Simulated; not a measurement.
Initial-state core-level shifts of the fermium ion Fm+ when its valence configuration changes from [Rn] 5f12 7s1. Calculated with a radial shooting solver on a logarithmic mesh with Libxc functionals: scalar-relativistic Kohn-Sham, r2SCAN, spin-polarised, spherical densities, finite nucleus; open shells are filled with parallel spins first (spin-orbit coupling, left out, can overturn this in heavy ions); meta-GGA in the generalised Kohn-Sham scheme; Fermi nuclear charge, rms radius 5.89 fm (estimated from 0.836 A^(1/3) + 0.57 fm). Shifts are changes of the shell-averaged eigenvalues in eV (positive: less bound); the change of the density at the nucleus, which sets a Mossbauer isomer shift, is in e/bohr^3, on a base of 1.368e+07.

valence                2p       4d       4f       5p  density at nucleus
5f11.5 7s1.5       -3.562   -3.692   -3.703   -3.606                +279
5f11 7s2           -7.264   -7.530   -7.553   -7.330                +603
5f10 6d2 7s1      -11.509  -12.121  -12.185  -11.586                +449
5f12.5 7s0.5       +3.183   +3.305   +3.315   +3.250                -244
5f13               +6.116   +6.349   +6.366   +6.262                -446
5f11 7s1 7p1       -8.769   -9.032   -9.055   -8.839                +224
5f11.5 7s0.5 7p1   -5.178   -5.301   -5.312   -5.225                 -72
5f10.5 7s1.5 7p1  -12.739  -13.142  -13.181  -12.800                +566
5f9 6d2 7s2       -19.606  -20.537  -20.641  -19.566               +1145

Run times: 10 timed runs behind this took 0.31 to 0.33 s of wall time each (median 0.32 s), on one thread (processor not recorded).
